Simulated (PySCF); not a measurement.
The dipole of `COC(=O)[C@@H]1C=CC1` from its density and from atomic charges.

Coordinates (GFN2-xTB, Å) and charges (e) from the PBE0/pcSseg-1 density (PySCF):

```csv
atom,x,y,z,Mulliken,IAO,Hirshfeld,ESP-fitted
C1,2.877,-0.489,0.143,-0.0287,-0.2148,-0.0370,-0.1734
O2,1.584,-0.261,0.687,-0.4718,-0.3424,-0.1049,-0.3527
C3,0.653,0.176,-0.173,+0.5487,+0.5181,+0.2117,+0.7255
O4,0.869,0.390,-1.336,-0.4105,-0.4675,-0.2548,-0.5168
C5,-0.679,0.314,0.515,-0.3461,-0.1642,-0.0386,-0.1825
C6,-1.572,-0.896,0.321,-0.0505,-0.1544,-0.0484,-0.2040
C7,-2.495,-0.226,-0.358,-0.1286,-0.1390,-0.0374,-0.1195
C8,-1.765,1.086,-0.279,-0.0661,-0.2613,-0.0715,-0.0575
H9,2.823,-1.211,-0.674,+0.1184,+0.1520,+0.0473,+0.1269
H10,3.487,-0.874,0.956,+0.1262,+0.1621,+0.0551,+0.1330
H11,3.295,0.443,-0.242,+0.1180,+0.1517,+0.0477,+0.1113
H12,-0.532,0.613,1.553,+0.1478,+0.1567,+0.0436,+0.1021
H13,-1.440,-1.915,0.633,+0.0790,+0.1504,+0.0513,+0.1512
H14,-3.434,-0.488,-0.809,+0.0807,+0.1503,+0.0535,+0.1249
H15,-2.266,1.872,0.283,+0.1342,+0.1427,+0.0428,+0.0689
H16,-1.413,1.476,-1.232,+0.1495,+0.1595,+0.0400,+0.0627
```

**Question.** Compute μ = Σ q r for each scheme (1 e·Å = 4.803 D) and compare with the dipole of the full density.

**Answer.** The full density gives (0.25, -0.45, 1.48) D, 1.56 D in size; dipole vectors point from the negative to the positive end.

| scheme | μx | μy | μz | size (D) | share of the full size (%) | angle to the full dipole (°) |
| --- | --- | --- | --- | --- | --- | --- |
| Mulliken | 0.49 | 0.66 | 0.36 | 0.90 | 58 | 75 |
| IAO | 0.30 | -0.40 | 1.61 | 1.68 | 108 | 3 |
| Hirshfeld | 0.07 | -0.47 | 1.22 | 1.31 | 83 | 7 |
| ESP-fitted | 0.26 | -0.45 | 1.48 | 1.57 | 100 | 0 |

**Question.** Which set comes closest?

**Answer.** Length of the difference vector: ESP-fitted 0.01 D, IAO 0.15 D, Hirshfeld 0.32 D, Mulliken 1.59 D. Closest: ESP-fitted. ESP charges are fitted to the potential around the molecule, whose slowest-falling term is the dipole's. 

**Question.** What is left for the Hirshfeld atoms' own dipoles?

**Answer.** The shares of the density sum to the whole, so what Σ q r misses lies in dipoles about the nuclei. The atomic dipoles sum to (0.25, -0.45, 1.48) − (0.07, -0.47, 1.22) = (0.18, 0.02, 0.26) D, 0.32 D in size.

**Question.** With the origin at the mean of the coordinates, (0.000, 0.001, -0.001) Å, which are the largest single terms, by size, of the ESP-fitted dipole along the direction of the full one?

**Answer.** O4 +3.07, O2 -1.65, H10 +1.09, H14 -0.70, H13 +0.67 D; all 16 atoms together +1.57 D. The single terms depend on the origin, their sum doesn't.

**Question.** Give the size of the full dipole in other units.

**Answer.** 1.56 D = 0.616 au = 0.326 e·Å = 5.22 × 10⁻³⁰ C·m.

The structure is a single GFN2-xTB conformer in the gas phase; no vibrational or solvent corrections.

The run behind these numbers computed NMR shieldings as well. On one thread, Arm Neoverse N1, no GPU (shared host), this took 39 s.

Conformer computed: `[CH3:1][O:2][C:3](=[O:4])[C@@H:5]1[CH:6]=[CH:7][CH2:8]1`: C1–O2–C3–O4 -1°, O2–C3–C5–C6 -96°.
